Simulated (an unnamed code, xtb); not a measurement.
# Ligand exchange: GeH3Br + BCl3 → GeH3Cl + BBrCl2

Species: GeH3Br `[GeH3][Br]`, singlet; BCl3 (boron trichloride) `ClB(Cl)Cl`, singlet; GeH3Cl (chlorogermane) `[Cl][GeH3]`, singlet; BBrCl2 (bromodichloroborane) `ClB(Cl)Br`, singlet. The partners trade Br for Cl: Ge–Br and B–Cl bonds give way to Ge–Cl and B–Br.

Shapes, held fixed at every level: PBE0-D4/def2-TZVP. Programs: unnamed code, xtb 6.7.1. The zero-point and thermal change to 298 K, harmonic and unscaled (PBE0-D4/def2-TZVP), is -0.2 kJ/mol.

```
                             level                   kind  ΔH(298 K) (kJ/mol)  less CCSD(T)/def2-TZVPP core time (sum over the molecules)
                          GFN0-xTB         semi-empirical               +22.5                     +4.3                                  –
                 PBE-D4/def2-TZVPP                    GGA               +19.5                     +1.3                               12 s
B3LYP/6-31G* (Cartesian functions)          global hybrid               +24.2                     +6.0                               33 s
               B3LYP-D4/def2-TZVPP          global hybrid               +20.1                     +1.9                               20 s
                PBE0-D4/def2-TZVPP          global hybrid               +20.5                     +2.3                               14 s
                      MP2/def2-SVP    perturbation theory               +25.9                     +7.7                                  –
                  CCSD(T)/def2-SVP  coupled cluster or CI               +25.9                     +7.7                               11 s
                CCSD(T)/def2-TZVPP  coupled cluster or CI               +18.2                      0.0                               91 s
```

The highest level, CCSD(T)/def2-TZVPP, gives ΔH(298 K) = +18.2 kJ/mol; the levels span +18.2 to +25.9. The column of differences is taken from that level and isn't an error. No measured value is set beside it here. Relativity is left out for Br, Ge. Outer-core shells of Br, Ge are correlated, in sets that cover them unevenly. Core time is wall time times threads, on shared x86 and Arm servers, and rough.

Cost: 52 timed runs behind this, on 1 to 4 threads of various AMD EPYC, Arm Neoverse and Intel Xeon processors (where recorded), plus one NVIDIA H100 GPU for one of the runs. Among them: PBE0-D4/def2-TZVP vibrational analysis in the unnamed code (4 runs, 4 to 5 atoms), 14 to 44 s each on 2 to 4 threads. The times give a sense of scale, and aren't a controlled comparison. Some hosts and some GPUs were shared, so the times are rough. The unnamed code was a development build.
